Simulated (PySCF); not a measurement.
Geometry (Å), atoms numbered from 1 in this order:
```xyz
27

Zr    0.101   -0.077    0.001
N     0.035   -0.012    2.350
C     0.975    0.632    3.048
C     0.960    0.672    4.437
C    -0.073    0.026    5.111
C    -1.053   -0.637    4.377
C    -0.962   -0.633    2.990
H     1.761    1.122    2.467
H     1.746    1.204    4.975
H    -0.114    0.039    6.203
H    -1.881   -1.152    4.865
H    -1.703   -1.132    2.359
N     0.019   -0.032   -2.349
C    -0.615    0.971   -2.965
C    -0.686    1.054   -4.351
C    -0.077    0.059   -5.111
C     0.584   -0.982   -4.461
C     0.610   -0.989   -3.072
H    -1.069    1.725   -2.316
H    -1.211    1.888   -4.819
H    -0.114    0.094   -6.202
H     1.077   -1.779   -5.019
H     1.116   -1.780   -2.510
F     2.014    0.181   -0.320
F    -1.824   -0.379   -0.204
F    -0.164    1.853    0.210
F     0.396   -1.984    0.325
```

- geometry: PBE0-D3(BJ)/def2-SVP
- NMR shieldings at KT2/pcSseg-1 (def2-TZVP on Zr)/GIAO
- code: PySCF 2.14
- equivalent nuclei averaged, no solvent, a single conformation, scalar relativity only through the core potential

Chemical shifts δ = σref − σ; $^{13}$C, $^{1}$H against TMS; $^{15}$N vs NH3; $^{19}$F vs CFCl3, all at this level.

| atoms | nucleus | count | δ (ppm) |
| --- | --- | --- | --- |
| F24/F25/F26/F27 | $^{19}$F | 4 | 121.5 |
| H10/H21 | $^{1}$H | 2 | ? |
| N2/N13 | $^{15}$N | 2 | 290.2 |
| C4/C6/C15/C17 | $^{13}$C | 4 | 120.2 |
| C5/C16 | $^{13}$C | 2 | 132.8 |
| H8/H12/H19/H23 | $^{1}$H | 4 | ? |
| C3/C7/C14/C18 | $^{13}$C | 4 | 143.5 |
| H9/H11/H20/H22 | $^{1}$H | 4 | 7.22 |

Problem. Complete the table.

Solution. 
- H8/H12/H19/H23: 8.74 ppm, hydrogen on a carbon bonded to C, N
- H10/H21: 7.61 ppm, hydrogen on a carbon bonded to 2 C

Zr is described by an effective core potential, so it has no shielding of its own here; spin–orbit effects on the atoms bonded to it, which can be large, are absent, and the values of these neighbours are rough. Shifts are as computed, not scaled to solution data. Of 1328 compounds with measured shifts, 309 miss one by over three times the rms of a fit or turn the order of signals round; such compounds aren't used in these exercises. Signals without a measured value on file couldn't be tested in this way. Unscaled 19F shifts against computed CFCl3 carry errors that often reach 10 to 50 ppm. Experimental scales use liquid or dissolved standards, which lie at an offset from isolated NH3 (liquid NH3: subtract about 20 ppm). Unscaled 15N shifts of sp2 nitrogen often come out too high even then, by a few to some tens of ppm.

The KT2/pcSseg-1 Zr:def2-TZVP NMR shielding run behind this (27 atoms in its input) took 77 s (wall time) on 2 threads of AMD EPYC 9R45, with a peak memory of 3.2 GiB. The host was shared with other jobs, which can slow a run.
